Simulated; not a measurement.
Reactions of `N[SiH2]C=S`.

Isolated molecules relaxed with PBE0-D4/def2-TZVP; ΔE leaves out vibrations. CCSD(T)/CBS is the MP2 limit (def2-TZVPP, def2-QZVPP) plus CCSD(T) − MP2 in def2-TZVPP, frozen cores. This one scheme is used for every species. Functionals use def2-TZVPP. Elements past krypton have def2 core potentials. For Cd, Ga, Se, Sn outer-core shells are correlated without core-valence functions, which leaves a few kJ/mol of doubt a bond. Scalar relativity is left out up to krypton. One conformer a species, not always the lowest.

```
                                                                       reaction  CCSD/CBS(def2) (kJ/mol)  PBE-D4 (kJ/mol)
                            `N[SiH2]C=S` + `[SiH3]S` → `N[SiH2]S[SiH3]` + `C=S`                      -68              -66
                                          `N[SiH2]C=S` + H₂ → `N[SiH3]` + `C=S`                      -16               -4
                        `N[SiH2]C=S` + `N=CB(O)Cl` → `N[SiH2]B(O)Cl` + `N=CC=S`                       42               26
                       `N[SiH2]C=S` + `[OH][SnH3]` → `N[SiH2][O][SnH3]` + `C=S`                     -129             -107
                                  `N[SiH2]C=S` + `O=CO` → `O=COC=S` + `N[SiH3]`                       57               45
`N[SiH2]C=S` + `C[N](C)[Ga]([F])[SH]` → `F[SiH2]C=S` + `C[N](C)[Ga]([NH2])[SH]`                      -30              -15
                          `N[SiH2]C=S` + `C[SiH2]O` → `C[SiH2]O[SiH2]N` + `C=S`                     -128             -107
                    `N[SiH2]C=S` + `CC(=O)[SeH]` → `N[SiH2]C(=O)[SeH]` + `CC=S`                        9               -1
               `N[SiH2]C=S` + `[CH3][Cd][SH]` → `S=C[SiH2]S` + `[CH3][Cd][NH2]`                      100               86
                                  `N[SiH2]C=S` + `BNC` → `BN(C)[SiH2]N` + `C=S`                      -44              -32
```

(1) Give the CCSD(T)/CBS values in the same order. (Estimate.)

Largest T1 diagnostic: 0.018, for `O=COC=S`.

Results:

(1) The calculation gave: -68, -10, 40, -126, 56, -30, -124, 7, 96, -43 kJ/mol.

Wall-clock times of runs on species here (2 to 15 atoms): PBE-D4/def2-TZVPP single point (26 runs), 0.1 to 8.5 s each on 2 to 4 threads, plus one NVIDIA H100 GPU for 2 of the runs; MP2/def2-QZVPP single point (20 runs), 4.6 to 34 s each on 2 to 4 threads, plus one NVIDIA H100 GPU for 2 of the runs; CCSD(T)/def2-QZVPP single point (6 runs), 0.15 s to 8 min each on 2 to 4 threads, plus one NVIDIA H100 GPU for one of the runs; PBE0-D4/def2-TZVP vibrational analysis (18 runs), 0.15 s to 2.4 min each on 2 to 4 threads. They ran on various AMD EPYC, Arm Neoverse and Intel Xeon processors (where recorded). Some hosts and some GPUs were shared, so the times are rough. The program was a development build.
